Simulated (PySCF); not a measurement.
## From a computed spectrum to the compound

A species of 5 atoms with charge 1 has these harmonic modes (PBE0, small Gaussian bases with core potentials, PySCF 2.14.0):

```csv
cm⁻¹,km/mol,symmetry
125,6.7,b1
337,3.5,b2
403,40.2,a1
636,2.1,b2
793,130.2,a1
801,33.9,b1
950,112.1,a1
1032,221.2,b2
2009,593.6,a1
```

(1) Which species is it, and in which structure?

## Answers

(1) [Ce(CO3)]+ (singlet in the valence; each metal's 4f electrons, 1 of them, lie in its core potential, out of spins and levels):
```xyz
5

Ce    0.0000    0.0000   -0.7507
O     1.0982    0.0000    1.0506
O    -1.0982    0.0000    1.0506
C     0.0000    0.0000    1.8800
O     0.0000    0.0000    3.0544
```
Ideal gas at 298.15 K and 1 bar: S = 312.7 J/(mol K), Cp = 66.9 J/(mol K), H − H(0 K) = 14.5 kJ/mol (rigid rotor, harmonic modes, spin degeneracy alone, that of the 4f electrons in the core included). An lcecp potential fixes the number of 4f electrons, so in runs with it no electron can move into or out of that shell.
 This is one of several that fit.
